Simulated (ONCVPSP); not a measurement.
**calcium ONCV: all-electron and pseudo phase curves**

```
Element                 : Ca
Generator               : ONCVPSP 4.0.1
Type                    : optimised norm-conserving Vanderbilt (ONCV)
Functional              : PBE
Relativity              : fully relativistic
Frozen core             : [Ne]
Valence charge          : 10
Reference configuration : 3s2 3p6 4s2
Partial waves           : 3s+4s: rc 2.20 bohr, ncon 4, nbas 8, qcut 6.5 1/bohr, 2 projectors; 3p: rc 1.10 bohr, ncon 3, nbas 8, qcut 7.7 1/bohr, 2 projectors, debl 2.2 Ha; d scattering state at 0.35 Ha: rc 1.80 bohr, ncon 4, nbas 8, qcut 6 1/bohr, 2 projectors, debl 0.5 Ha
Local potential         : polynomial inside 1.00 bohr (lpopt 5, dvloc0 0 Ha)
Core correction         : polynomial model core, fcfact 0.2
```

Open shells are filled in proportion to 2j + 1.

In the d channel the program set the typed energies aside and used -0.071, 0.429 Ha (j = l + 1/2; the other j can differ).

The phase is arctan(r·R′/R) of the radial function R(r), unwrapped; energies in Ha, scanned from -3 to 5 Ha. A pole is an energy at which the radial function vanishes at the test radius. The pseudo phase is shifted by a multiple of π to meet the all-electron one at the reference energy, and phase errors are pseudo minus all-electron; the curves can meet again beyond the range given. Levels narrower than the energy grid can be missing from the lists of poles.

| channel | radius (bohr) | reference energy (Ha) | poles, all-electron | poles, pseudo | unbroken range about the reference energy with phases within 0.05 rad | phase error 1 Ha above the reference energy (rad) |
| --- | --- | --- | --- | --- | --- | --- |
| s | 2.24 | -0.14 | -1.62, 2.76 | -1.62, 2.64 | below 3.4 | -0.002 |
| p3/2 | 1.12 | -1.02 | 3.73 | 3.72 | the whole range | +0.000 |
| p1/2 | 1.12 | -1.04 | 3.66 | 3.65 | the whole range | +0.000 |
| d5/2 | 1.83 | -0.07 | 0.73 | 0.73 | below 2.3 | -0.000 |
| d3/2 | 1.83 | -0.07 | 0.73 | 0.73 | below 2.3 | -0.000 |

Phases in the p1/2 channel:

```tsv
E (Ha)	all-electron	pseudo
-2.98	0.359	0.358
-2.76	0.224	0.224
-2.54	0.074	0.073
-2.32	-0.087	-0.088
-2.10	-0.252	-0.253
-1.88	-0.412	-0.412
-1.66	-0.561	-0.561
-1.44	-0.693	-0.693
-1.22	-0.808	-0.808
-1.00	-0.906	-0.906
-0.78	-0.990	-0.990
-0.56	-1.062	-1.062
-0.34	-1.124	-1.124
-0.12	-1.177	-1.177
0.10	-1.223	-1.223
0.32	-1.263	-1.263
0.54	-1.299	-1.299
0.76	-1.331	-1.331
0.98	-1.359	-1.359
1.20	-1.385	-1.385
1.42	-1.408	-1.408
1.64	-1.429	-1.429
1.86	-1.449	-1.449
2.08	-1.467	-1.467
2.30	-1.484	-1.484
2.52	-1.500	-1.500
2.74	-1.515	-1.515
2.96	-1.529	-1.529
3.18	-1.543	-1.543
3.40	-1.556	-1.556
3.62	-1.569	-1.569
3.84	-1.581	-1.581
4.06	-1.593	-1.594
4.28	-1.605	-1.606
4.50	-1.616	-1.617
4.72	-1.628	-1.629
4.94	-1.640	-1.641
```

Time and hardware: the ONCVPSP run behind this took 8.1 s of wall time on one thread (processor not recorded).
